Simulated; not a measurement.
System: CH₄Si, charge 0, multiplicity 3. 
Coordinates optimised at B3LYP-D3(BJ)/def2-TZVP:
```xyz
6

C     -1.2198    -0.0966     0.1066
Si     0.6007     0.0846    -0.1303
H     -1.9489     0.2251    -0.6275
H     -1.6469    -0.5389     1.0027
H      1.2929    -1.2349    -0.1136
H      1.2109     0.9443     0.9229
```
Charge 0, spin multiplicity 3.

Problem. Give the harmonic wavenumbers at B3LYP-D3(BJ)/def2-TZVP (finite differences of forces, unscaled).

Solution. 347, 544, 568, 665, 745, 806, 933, 1393, 2159, 2176, 3109, 3205 cm⁻¹. Zero-point energy 23.8 kcal/mol.

Problem. From these and the geometry, give the ideal-gas thermochemistry at 298.15 K and 1 atm (rigid rotor, harmonic oscillator).

Solution. Point group Cs, rotational symmetry number 1. Rotational constants 93.02, 12.41, 12.28 GHz. S(trans) 37.28, S(rot) 20.66, S(vib) 3.20, S(elec, spin only) 2.18, S 63.3 cal/(mol K). H(298) - H(0) 3.06 kcal/mol; G - E(el) 8.0 kcal/mol.
